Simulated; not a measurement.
All-electron atom: the lanthanum ion La+ in [Xe] 5d2.

Method: Dirac Kohn-Sham, RPBE, spin-unpolarised, spherical densities, finite nucleus; open shells fill j = l - 1/2 first; Fermi nuclear charge, rms radius 4.855 fm; computed with a radial shooting solver on a logarithmic mesh with Libxc functionals.

Energy parts (Ry):
total: -16994.5827
kinetic: 18185.4954
electron-nucleus: -41329.0192
Hartree: 6557.4039
exchange-correlation: -408.4629

Orbitals (lengths in bohr, moments of r in powers of bohr; <r^-3> diverges for s and p1/2; r(max) is where P^2 peaks; r(90%) holds 90 % of the orbital's charge):
orbital,occ.,eigenvalue (Ry),<r^-3>,<r^2>,r(90%),r(max)
1s1/2,2,-2845.939,-,0.0008537,0.0452,0.01607
2s1/2,2,-453.0891,-,0.01356,0.166,0.09108
2p1/2,2,-427.2964,-,0.009961,0.148,0.06951
2p3/2,4,-396.9356,6681,0.01123,0.156,0.07467
3s1/2,2,-97.12108,-,0.09281,0.419,0.2606
3p1/2,2,-86.25135,-,0.08767,0.413,0.2473
3p3/2,4,-80.33304,1336,0.09530,0.430,0.2585
3d3/2,4,-61.30927,218.0,0.07844,0.404,0.2083
3d5/2,6,-60.04322,199.0,0.08061,0.409,0.2115
4s1/2,2,-19.82697,-,0.4828,0.940,0.6088
4p1/2,2,-15.82698,-,0.5175,0.981,0.6193
4p3/2,4,-14.56958,284.9,0.5592,1.02,0.6434
4d3/2,4,-8.01404,38.36,0.6732,1.14,0.6676
4d5/2,6,-7.79563,34.71,0.6901,1.16,0.6754
4f5/2,0,-0.59313,3.664,1.901,2.08,0.7419
4f7/2,0,-0.57312,3.562,1.953,2.11,0.7467
5s1/2,2,-3.12374,-,2.753,2.25,1.414
5p1/2,2,-2.05014,-,3.512,2.57,1.550
5p3/2,4,-1.87017,40.41,3.841,2.69,1.616
5d3/2,2,-0.52603,2.534,9.848,4.53,2.205
5d5/2,0,-0.51195,2.252,10.24,4.62,2.241
6s1/2,0,-0.54061,-,20.48,6.20,3.725

The highest occupied level is 5d3/2 at -7.157 eV. The configuration is held as typed, so some empty levels lie below it. Summed over all electrons, <r^2> = 60.29 bohr^2, which gives a Langevin (diamagnetic) susceptibility term of -47.8 x 10^-6 cm^3/mol. The density falls to 0.001 e/bohr^3 at r = 4.39 bohr. The electron density at the nucleus is 3.519e+05 e/bohr^3. For comparison, the ionisation energy in NIST's Atomic Spectra Database is 11.185 eV (measured). In exact Kohn-Sham theory the highest level is minus the ionisation energy, but local and semilocal functionals leave it too shallow, through self-interaction and a potential that decays too fast; potentials with the right tail come closer.

Beside tabulated values, note that spin-unpolarised runs miss the spin-polarisation part of the exchange energy of open shells.

The run behind this needed 0.19 s (wall time) on one thread (processor not recorded).
